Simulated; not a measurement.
The gradient vanishes at this geometry of CH5.

```xyz
6

C      0.0000     0.0000     0.0001
H      0.0000     0.0000     1.0872
H      0.9414     0.0000    -0.5435
H      0.0000     1.3673    -0.0001
H     -0.9414     0.0000    -0.5435
H      0.0000    -1.3673    -0.0001
```
Charge 0, spin multiplicity 2.

Problem. Minimum or saddle, according to frozen-core CCSD(T)/def2-TZVP, unrestricted?

Solution. First-order saddle, 1937i cm⁻¹. Modes (cm⁻¹): 1937i, 858, 858, 1324, 1354, 1354, 1393, 1393, 1524, 3021, 3209, 3209. The lowest imaginary mode moves mainly H4, H6. Stepping along it and relaxing lowers the energy by 165.8 kJ/mol: it ends as separated CH4 + H (closest contact H3···H4 3.8 Å), SMILES C.[H], and the point group is then C3v (shallow minimum of a very loose contact (lowest mode 29 cm⁻¹)). At the final point <S²> of the reference = 0.75. At the end point: Which piece holds the spin is not read from the run. At the end point: Distances between the pieces and their soft modes are only loosely converged.
